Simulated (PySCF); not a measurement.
Compound: C5H13NSSi.
Atom-mapped SMILES: `[CH2:1]=[CH:2][CH2:3][CH2:4][N:5]([CH3:6])[SiH2:7][SH:8]` (hydrogens: H9, H10 on C1; H11 on C2; H12, H13 on C3; H14, H15 on C4; H16, H17, H18 on C6; H19, H20 on Si7; H21 on S8)

Cartesian coordinates in Å at the GFN2-xTB level; atoms count from 1:
```
atom  x, y, z in Å
C1    -2.9873    0.2062    0.2888
C2    -1.9761   -0.6440    0.3187
C3    -0.9904   -0.8021   -0.7982
C4     0.0285    0.3527   -0.8787
N5     0.9541    0.4318    0.2277
C6     0.4315    1.0793    1.4063
Si7    2.2912   -0.6287    0.3860
S8     3.1223   -0.9669   -1.5676
H9    -3.1710    0.8360   -0.5668
H10   -3.6725    0.3120    1.1126
H11   -1.8233   -1.2695    1.1892
H12   -1.5225   -0.8242   -1.7520
H13   -0.4394   -1.7376   -0.6899
H14    0.6119    0.2173   -1.7929
H15   -0.5092    1.3036   -0.9483
H16   -0.3398    0.4818    1.9000
H17   -0.0067    2.0418    1.1332
H18    1.2398    1.2487    2.1137
H19    2.0551   -1.9911    0.8634
H20    3.2821    0.0722    1.1939
H21    3.4129    0.2977   -1.8302
```

Computed at PBE0/pcSseg-1 (PySCF, non-relativistic), with Q(14N) = 0.02044 b, Q(33S) = −0.0678 b: N5, 14N (I = 1): χzz = -5.229 MHz, η = 0.334; S8, 33S (I = 3/2): χzz = 31.68 MHz, η = 0.879.

**Question.** Find the zero-field quadrupole resonance frequencies of 14N at N5.

**Answer.** From ν± = (3/4)|χ|(1 ± η/3) and ν0 = |χ|η/2: ν+ 4.358 MHz, ν− 3.485 MHz, ν0 0.873 MHz (silicon-bound nitrogen).

**Question.** Find the zero-field quadrupole resonance frequencies of 33S at S8.

**Answer.** From ν = (|χ|/2)√(1 + η²/3): ν = 17.76 MHz (sulfur bonded to Si and H).

In a crystal, neighbours and librations shift these lines. One conformer (not necessarily the lowest) at the GFN2-xTB geometry, without solvent, vibrations or thermal averaging. GFN2-xTB bond lengths can be off by several hundredths of an ångström, more for odd bonds, and the gradients follow them. The basis is small and wasn't made for field gradients, so the couplings can be 20 % off.

Timing: the PBE0/pcSseg-1 NMR shielding run behind this (21 atoms in its input) took 1.8 min on one thread of Intel Xeon at 2.5 GHz, with a peak memory of 1 GiB. The host was shared with other jobs, which can slow a run.
